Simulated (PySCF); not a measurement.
C2HO (SMILES [CH]=C=O), doublet, geometry from GFN2-xTB. This geometry is almost linear, whereas the ketenyl radical's ground state is bent at the CH carbon, so the values below are for the near-linear structure, not the equilibrium one.

The PySCF input:
```python
from pyscf import gto, scf, dft

mol = gto.M(
    atom='''
C     0.02096193   -0.29118014   -1.19660672
C     0.00440730    0.00402097    0.01711055
H     0.10767277   -0.53985429   -2.20994473
O    -0.03248602    0.28285117    1.16086522
''',
    basis='6-31g*',
    spin=1,
    verbose=4,
)

mf = dft.UKS(mol)
mf.xc = 'pbe0'
mf.kernel()
```

### Question
Predict the dipole moment from PBE0/6-31G* (PySCF).

### Answer
2.08 D

### Question
Predict the <S^2> from PBE0/6-31G*.

### Answer
0.762

These values belong to the state on which the SCF converged, which isn't shown to be the lowest.
